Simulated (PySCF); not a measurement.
Several compounds and their computed core spectra got separated.

Level of theory: delta-SCF UKS SCAN, pcX-2 on the ionised atom, pcseg-1 elsewhere, spin-free X2C in PySCF 2.14.0. Geometries: PBE0-D3(BJ)/def2-SVP; isolated species, one conformer each.

Line lists (1s up to Mg, 2p3/2 beyond, nothing for As, Br or Ge; areas count atoms within a level, one atom standing for each set equivalent by bonding):
1. C 1s: 290.00 (area 2), 290.09 (area 2) eV; Si 2p3/2: 105.94 eV; P 2p3/2: 135.18 eV
2. F 1s: 690.91 eV; Si 2p3/2: 106.64 eV
3. B 1s: 195.60 (area 1), 196.72 (area 1) eV; N 1s: 406.38 eV

Structures:
A. `Br[BH-]1[NH2+][BH2-][NH2+]1`
B. `[F][GeH2][GeH2][SiH3]`
C. `C[SiH](C)P[As](C)C`

Question: Match each list to its structure.

Answer: 
- 1 = C: no other candidate has this set of levels. C 1s: 290.00 Si-methyl carbon (×2), 290.09 methyl carbon (×2); Si 2p3/2: 105.94 SiH silicon; P 2p3/2: 135.18 three-coordinate phosphorus.
- 2 = B: no other candidate has this set of levels. F 1s: 690.91 fluorine bonded to Ge; Si 2p3/2: 106.64 SiH3 silicon.
- 3 = A: no other candidate has this set of levels. B 1s: 195.60 four-coordinate boron, 196.72 four-coordinate boron; N 1s: 406.38 nitrogen bonded to 2 B and 2 H (×2).

The 2p values aren't plain energy differences: one relaxed spin-free 2p hole is combined with a matrix within the shell (ground-state 2p orbital-energy differences and spin–orbit coupling). 2p3/2, the mean of its two sublevels, lies a third of the splitting below the shell's mean and 2p1/2 two thirds above it; the statistical areas are 2:1.

Cost: 3 timed runs behind this (inputs of 11 to 21 atoms) took 11 to 90 s of wall time each, on one thread of Arm Neoverse V2 (where recorded). Some hosts were shared with other jobs.
